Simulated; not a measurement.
Problem. These are the eigenvalues of the occupied orbitals of an atom or ion with whole-number occupations (eV). All-electron calculation, non-relativistic Kohn-Sham, PBE, spin-polarised, spherical densities, point nucleus. Program: a radial shooting solver on a logarithmic mesh with Libxc functionals.

| orbital | eigenvalue |
|---|---|
| 1s up | -100450.3 |
| 1s down | -100450.3 |
| 2s up | -17414.98 |
| 2s down | -17414.92 |
| 2p up | -16848.09 |
| 2p down | -16848.06 |
| 3s up | -4383.929 |
| 3s down | -4383.527 |
| 3p up | -4106.815 |
| 3p down | -4106.447 |
| 3d up | -3589.177 |
| 3d down | -3588.899 |
| 4s up | -1101.976 |
| 4s down | -1101.813 |
| 4p up | -974.2084 |
| 4p down | -974.0328 |
| 4d up | -736.1006 |
| 4d down | -735.8856 |
| 4f up | -406.5183 |
| 4f down | -406.1860 |
| 5s up | -238.8761 |
| 5s down | -237.3525 |
| 5p up | -189.6436 |
| 5p down | -188.0194 |
| 5d up | -103.8126 |
| 5d down | -101.9781 |
| 6s up | -34.6514 |
| 6s down | -32.7235 |
| 6p up | -21.0663 |
| 6p down | -19.2294 |
| 5f up | -8.5727 |
| 7s up | -3.0964 |
| 6d up | -3.0228 |

Which element is it, and in what charge state? The configuration may be excited. Open shells, if any, are filled with parallel spins first.

Solution. Z = 92, uranium, charge 0: U in [Rn] 5f3 6d2 7s1. The list shows which subshells hold electrons but not how many an open one holds; the 1s level, -3691.5 hartree, gives Z - s = 85.9 by -(Z - s)^2/2, which with screening narrows Z to a few neighbours, and the depths of the outer levels then fix element, charge and occupations together.

Cost: the run behind this took 0.21 s on one thread (processor not recorded).
